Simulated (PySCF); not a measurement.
A side-by-side comparison of computed properties.

First species: C₈H₇FP₂.
Atom-mapped SMILES: `[CH:1]#[C:2][c:3]1[cH:4][c:5]([CH2:6][CH3:7])[p:8][c:9]([F:10])[p:11]1` (hydrogens: H12 on C1; H13 on C4; H14, H15 on C6; H16, H17, H18 on C7)

Second species: C7H5F3O2.
Cartesian coordinates in Å at the GFN2-xTB level; atoms count from 1:
```
atom  x, y, z in Å
C1     2.9370   -0.2378    0.0276
C2     1.4565   -0.0669   -0.0218
C3     0.8092    0.9185   -0.6685
C4    -0.6469    1.0303   -0.6785
O5    -1.2655    1.9005   -1.2496
C6    -1.2768   -0.0593    0.1001
C7    -2.7755   -0.0893    0.1915
F8    -3.2113   -1.1315    0.9301
F9    -3.2755    1.0071    0.7692
F10   -3.3590   -0.2146   -1.0041
C11   -0.5290   -0.9981    0.7082
O12    0.7977   -1.0321    0.6701
H13    3.4311    0.5474   -0.5339
H14    3.2118   -1.2066   -0.3861
H15    3.2781   -0.2124    1.0612
H16    1.3589    1.6702   -1.2105
H17   -0.9479   -1.8132    1.2850
```

Levels: PBE0/pcSseg-1 for dipole moment, HOMO energy, LUMO energy and HOMO–LUMO gap; GFN2-xTB for rotational constant A and rotational constant C. Geometries: GFN2-xTB. Each species is one conformer at its optimised geometry, gas phase, non-relativistic unless stated; the electronic structure was computed with PySCF and density fitting.

Dipoles, sizes and rotational constants follow the conformer. The torsions of the flexible species, by atom-mapped SMILES:
- `[CH:1]#[C:2][c:3]1[cH:4][c:5]([CH2:6][CH3:7])[p:8][c:9]([F:10])[p:11]1`: C4–C5–C6–C7 85°
- `[CH3:1][c:2]1[cH:3][c:4](=[O:5])[c:6]([C:7]([F:8])([F:9])[F:10])[cH:11][o:12]1`: C4–C6–C7–F8 180°

**Question.** Which has the higher HOMO–LUMO gap?

**Answer.** The second: 6.03 eV against 4.43 eV, a difference of 1.60 eV.

**Question.** Which has the higher HOMO energy?

**Answer.** The first: -7.06 eV against -7.56 eV, a difference of 0.50 eV.

**Question.** Which has the higher rotational constant C?

**Answer.** The second: 0.521 GHz against 0.442 GHz, a difference of 0.079 GHz.

**Question.** Which has the higher dipole moment?

**Answer.** The second: 6.30 D against 3.41 D, a difference of 2.89 D.

**Question.** Which of the two has the higher LUMO energy, and by how much?

**Answer.** The second: -1.53 eV against -2.63 eV, a difference of 1.10 eV.

**Question.** Which has the higher rotational constant A?

**Answer.** The second: 1.928 GHz against 0.944 GHz, a difference of 0.984 GHz.

On the first: In atomic units the dipole is 1.34 e·bohr (1 au = 2.5417 D). A dipole of 3.41 D is allowed in C1, and pure rotational transitions are dipole-allowed.

On the second: The dipole equals about 21.0 × 10⁻³⁰ C·m (1 D = 3.33564 × 10⁻³⁰ C·m). A dipole of 6.30 D is allowed in Cs, and pure rotational transitions are dipole-allowed.

Of two timed runs behind this (PBE0/pcSseg-1 NMR shielding; inputs of 17 to 18 atoms), the shorter took 59 s of wall time and the longer 92 s, on one thread of AMD EPYC 7R43 (where recorded). Some hosts were shared, so the times are rough.
